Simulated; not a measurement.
All numbers were calculated with an electronic-structure code.

Basis-set series for C8H14ClHfNO (`C[O][Hf]1234([Cl])([N](C)C)[C@H]5[C@@H]1[C@@H]2[C@@H]3[C@H]54`). The species carries charge 0 and has multiplicity 1. Hf: def2 effective core potential. The geometry is a stationary point of PBE0-D4/def2-TZVP. It is one conformer, not always the lowest.

```json
{"functional": "PBE0-D4", "basis": "def2-SVP", "functions": "260", "energy (Eh)": "-950.54115", "HOMO (eV)": "-6.12", "LUMO (eV)": "-0.30"}
{"functional": "PBE0-D4", "basis": "def2-TZVPP", "functions": "604", "energy (Eh)": "-951.19558", "HOMO (eV)": "-6.13", "LUMO (eV)": "-0.33"}
{"functional": "ωB97M-V", "basis": "def2-SVP", "functions": "260", "energy (Eh)": "-950.89832", "HOMO (eV)": "-8.29", "LUMO (eV)": "1.67"}
{"functional": "ωB97M-V", "basis": "def2-TZVPP", "functions": "604", "energy (Eh)": "-951.57347", "HOMO (eV)": "-8.30", "LUMO (eV)": "1.47"}
```

Give the rows for def2-QZVPP. (Estimate.)

The calculation gave: 
```
functional       basis  functions  energy (Eh)  HOMO (eV)  LUMO (eV)
   PBE0-D4  def2-QZVPP       1141   -951.23366      -6.15      -0.37
   ωB97M-V  def2-QZVPP       1141   -951.60978      -8.33       0.97
```

Positive LUMOs are unbound and depend on the basis.

Wall times of runs on this molecule (26 atoms): PBE0-D4/def2-SVP single point, 3.9 s on 11 threads; PBE0-D4/def2-QZVPP single point, 8.5 s on one NVIDIA H100 GPU, with 11 threads; wB97M-V/def2-SVP single point, 10 s on 11 threads; PBE0-D4/def2-TZVP relaxation, 75 s on one NVIDIA H100 GPU, with 11 threads. The processor was AMD EPYC 7R13. The hosts were shared with other jobs. The program was a development build.
